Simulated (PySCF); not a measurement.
CH₄AlCl₃O, neutral, multiplicity 1. Atoms are numbered in the order given.

```xyz
10

Al     0.0690    -0.1242     0.2948
Cl    -0.0582     1.9198     0.8581
Cl     1.9602    -1.0589     0.5467
Cl    -1.6946    -1.2582     0.5681
C     -0.6932     0.8521    -2.4261
O      0.1756     0.0182    -1.6289
H     -0.4738     1.9128    -2.2418
H     -1.7150     0.6181    -2.1039
H     -0.5693     0.5911    -3.4851
H      1.0904    -0.0113    -1.9529
```

Geometry optimised at B3LYP-D3(BJ)/def2-SVP. The structure was generated by enumeration; whether it is a known compound was not checked.

Method: PBE/pcSseg-1 (PySCF).

GIAO shieldings, no solvent; atoms listed in one row are averaged. δ = σ(ref) − σ: ³⁵Cl against HCl (σ = 936.5 ppm); ¹³C against TMS (σ = 182.0 ppm); ¹⁷O against H2O (σ = 334.3 ppm); ¹H against TMS (σ = 31.49 ppm), references at their B3LYP-D3(BJ)/def2-TZVP geometries, non-relativistic (without spin–orbit terms, shifts of atoms bonded to Cl or Br come out too high).

Computed chemical shifts:
```csv
nucleus,atoms,count,δ (ppm)
³⁵Cl,Cl3,1,9.2
³⁵Cl,Cl2,1,6.4
³⁵Cl,Cl4,1,-2.8
¹³C,C5,1,59.2
¹⁷O,O6,1,47.6
¹H,"H7, H8, H9",3,4.20
¹H,H10,1,2.29
```
